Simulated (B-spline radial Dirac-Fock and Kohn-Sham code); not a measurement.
Electron momentum distribution of Cf¹⁰⁺: Compton profiles

System: californium as Cf¹⁰⁺, [Xe] 4f14 5d10 5f6 6s2 6p2.

Level of theory: the impulse approximation on Dirac-Fock densities; a radial finite-basis atomic code. pz is in atomic units of momentum; subshell profiles are per electron, for a selection of subshells; open shells are spread over both j values by their weights.

```
  pz   J total   J 3p1/2   J 4s1/2   J 4f5/2   J 6p3/2
   0     7.138    0.0308     0.103    0.0419     0.307
0.14     7.121    0.0308     0.103    0.0419     0.307
0.21     7.099    0.0308     0.103    0.0419     0.307
 0.3     7.059    0.0308     0.103    0.0419     0.306
0.44     6.970    0.0308     0.102    0.0419     0.302
0.63     6.806    0.0308     0.101    0.0419     0.290
0.91     6.498    0.0308    0.0985    0.0419     0.252
 1.3     6.030    0.0308    0.0937    0.0419     0.167
 1.9     5.393    0.0308    0.0837    0.0419    0.0576
 2.7     4.589    0.0307    0.0677    0.0418    0.0260
   4     3.209    0.0305    0.0419    0.0416    0.0165
 5.7     2.211    0.0297    0.0196    0.0397   0.00334
 8.3     1.526    0.0268    0.0112    0.0320   0.00234
  12    0.8814    0.0198   0.00953    0.0174  0.000429
  17    0.4714   0.00978   0.00295   0.00578  0.000286
  25    0.2134   0.00219   0.00111  0.000857  5.98e-05
  36   0.08986   0.00110  0.000593  7.42e-05  2.13e-05
  52   0.03381  0.000844  7.48e-05  3.75e-06  1.29e-05
  75   0.01238  0.000314  3.35e-05    < 1e-6  3.07e-06
 110  0.004295  6.99e-05  2.22e-05    < 1e-6    < 1e-6
```

J(0) = 7.138. The 6s1/2 subshell gives the largest part, 12 %.

Mean momentum ⟨p⟩ by subshell (a.u.): 1s1/2 127, 2s1/2 44.8, 2p1/2 57.8, 2p3/2 44.5, 3s1/2 21.9, 3p1/2 26.1, 3p3/2 22.1, 3d3/2 26.5, 3d5/2 25.4, 4s1/2 11.8, 4p1/2 13.3, 4p3/2 11.7, 4d3/2 13.2, 4d5/2 12.7, 4f5/2 14.0, 4f7/2 13.8, 5s1/2 6.08, 5p1/2 6.55, 5p3/2 5.81, 5d3/2 6.04, 5d5/2 5.82, 5f5/2 5.31, 5f7/2 5.22, 6s1/2 3.03, 6p1/2 3.17, 6p3/2 2.84.

Values without a named source are computed, but for edge energies of neutral atoms, which are taken from tables.
